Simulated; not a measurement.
**Worked example: SiH2(CH3)Cl + C2H5ClSn → SiH2Cl2 + C3H8Sn**

Species: SiH2(CH3)Cl ((chlorosilyl)methane), singlet; C2H5ClSn `C=[CH][SnH2][Cl]`, singlet; SiH2Cl2 (dichlorosilane (DCS)) `Cl[SiH2]Cl`, singlet; C3H8Sn `C=[CH][SnH2][CH3]`, singlet. The partners trade CH3 for Cl: Si–CH3 and Sn–Cl bonds give way to Si–Cl and Sn–CH3.

Shapes, held fixed at every level: PBE0-D4/def2-TZVP. Flexible molecules stand in one conformer, not always the lowest. Programs: an electronic-structure code. The zero-point and thermal change to 298 K, harmonic and unscaled (PBE0-D4/def2-TZVP), is -0.4 kJ/mol.

At CCSD(T)/def2-TZVPP; 1 Eh = 2625.50 kJ/mol:

| species | energy (Eh) |
| --- | --- |
| SiH2(CH3)Cl | -789.878086 |
| C2H5ClSn | -752.459705 |
| SiH2Cl2 | -1209.805938 |
| C3H8Sn | -332.524689 |

Work out ΔH(298 K) of the reaction at this level.


1. Products less reactants: (-1209.805938) + (-332.524689) − [(-789.878086) + (-752.459705)] = 0.007164 Eh = +18.8 kJ/mol.
2. With the thermal change: +18.8 + (-0.4) = +18.4 kJ/mol.

Other levels give +15.5 (MP2/def2-TZVPP) to +44.6 kJ/mol (HF/def2-SVP). No measured value is set beside it here. For atoms past krypton def2 sets carry core potentials with scalar relativity. Outer-core shells of Sn are correlated, in sets that cover them unevenly. The median of the other levels is +26.5 kJ/mol.

Run times: 24 timed runs behind this (inputs of 5 to 12 atoms) took 0.55 s to 1.9 min of wall time each (median 4.3 s), on 2 to 4 threads of Intel Xeon Platinum 8488C or Intel Xeon Platinum 8581C (where recorded). Some hosts were shared, so the times are rough. The program was a development build.
